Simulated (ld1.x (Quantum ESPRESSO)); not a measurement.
# Which change was made? (Cm, PAW)

Cm, PAW, made with ld1.x (Quantum ESPRESSO) 7.5 (PBE, fully relativistic). Core [Xe] 4f14 5d10, reference 5f7 6s2 6p6 6d1 7s0 7p0 (charge +2). Waves: 6s (bound): rcut 1.95, rcutus 2.10 bohr; 7s (bound, empty): rcut 1.95, rcutus 2.10 bohr; 6p (bound): rcut 2.10, rcutus 2.40 bohr; 7p (bound, empty): rcut 2.10, rcutus 2.40 bohr; 6d (bound): rcut 3.25, rcutus 3.65 bohr; 6d channel at 0.35 Ry: rcut 3.25, rcutus 3.65 bohr; 5f (bound): rcut 1.70, rcutus 1.85 bohr; 5f channel at -1.2 Ry: rcut 1.70, rcutus 1.85 bohr. Local part: all-electron potential smoothed inside 2.10 bohr (lloc = -1). Core correction: Bessel-smoothed model core inside 0.90 bohr. Augmentation charge: BESSEL, radius 1.50 bohr.

Open shells are filled in proportion to 2j + 1 (rel_dist='average').

Cutoffs, loose and tight: the cutoffs (Ry, on a coarse ladder) from which the occupation-weighted sum of valence levels, in a spherical-Bessel basis at the reference potential, stays within 10 and 1 mRy of its value at 400 Ry. They do not see the model core or the augmentation charge, which bear on the density cutoff. Test errors are all-electron minus pseudo excitation energies from the reference, over the configurations 5f7 6s2 6p6 6d1 7s2 7p0; 5f7 6s2 6p6 6d1 7s1 7p0; 5f7 6s2 6p6 6d0 7s0 7p0; 5f7 6s2 6p6 6d1 7s1 7p1; 5f7 6s1 6p6 6d1 7s2 7p0; 5f8 6s2 6p6 6d0 7s1 7p0; 5f7 6s2 6p6 6d2 7s1 7p0; variants that change the core or the reference have their own tests. The largest error is taken over the tests solved by every variant that gives reliable tests at all, those not shown here included: 5f7 6s2 6p6 6d0 7s0 7p0; 5f7 6s2 6p6 6d1 7s1 7p0; 5f7 6s2 6p6 6d1 7s1 7p1; 5f7 6s2 6p6 6d1 7s2 7p0.

The base gives: outcome: generated; bound ghosts: not determined; largest test error (meV): -3.2.

Question: After one change the result is: outcome: generated; bound ghosts: not determined; largest test error (meV): -63. Which change was it?
A. core [Xe] 4f14 5d10 6s2, valence charge 16; reference 5f7 6p6 6d1 7s2 7p0; waves now 7s (bound): rcut 2.30, rcutus 3.20 bohr; 7s channel at 0.35 Ry: rcut 2.30, rcutus 3.20 bohr; 6p (bound): rcut 2.20, rcutus 2.80 bohr; 7p (bound): rcut 2.20, rcutus 2.80 bohr; 6d (bound): rcut 3.15, rcutus 4.25 bohr; 6d channel at 0.35 Ry: rcut 3.15, rcutus 4.25 bohr; 5f (bound): rcut 1.00, rcutus 1.20 bohr; 5f channel at -1.2 Ry: rcut 1.00, rcutus 1.20 bohr; local potential all-electron potential smoothed inside 2.55 bohr (lloc = -2); core correction Bessel-smoothed model core, default radius (core density twice the valence density); augmentation BESSEL, radius 1.00 bohr
B. reference 5f7 6s2 6p6 6d1 7s2 7p0
C. waves 6d (bound): rcut 3.25, rcutus 4.62 bohr; 6d channel at 0.35 Ry: rcut 3.25, rcutus 4.62 bohr

Answer: B. The others give: core [Xe] 4f14 5d10 6s2, valence charge 16; reference 5f7 6p6 6d1 7s2 7p0; waves now 7s (bound): rcut 2.30, rcutus 3.20 bohr; 7s channel at 0.35 Ry: rcut 2.30, rcutus 3.20 bohr; 6p (bound): rcut 2.20, rcutus 2.80 bohr; 7p (bound): rcut 2.20, rcutus 2.80 bohr; 6d (bound): rcut 3.15, rcutus 4.25 bohr; 6d channel at 0.35 Ry: rcut 3.15, rcutus 4.25 bohr; 5f (bound): rcut 1.00, rcutus 1.20 bohr; 5f channel at -1.2 Ry: rcut 1.00, rcutus 1.20 bohr; local potential all-electron potential smoothed inside 2.55 bohr (lloc = -2); core correction Bessel-smoothed model core, default radius (core density twice the valence density); augmentation BESSEL, radius 1.00 bohr → outcome: failed: run_pseudo: Errors in PS-KS equation | waves 6d (bound): rcut 3.25, rcutus 4.62 bohr; 6d channel at 0.35 Ry: rcut 3.25, rcutus 4.62 bohr → outcome: generated; bound ghosts: not determined; largest test error (meV): -129.

Run times: 4 timed runs behind this (1 unconverged or failed) lasted 1.6 to 6.8 s of wall time each, on one thread (processor not recorded).
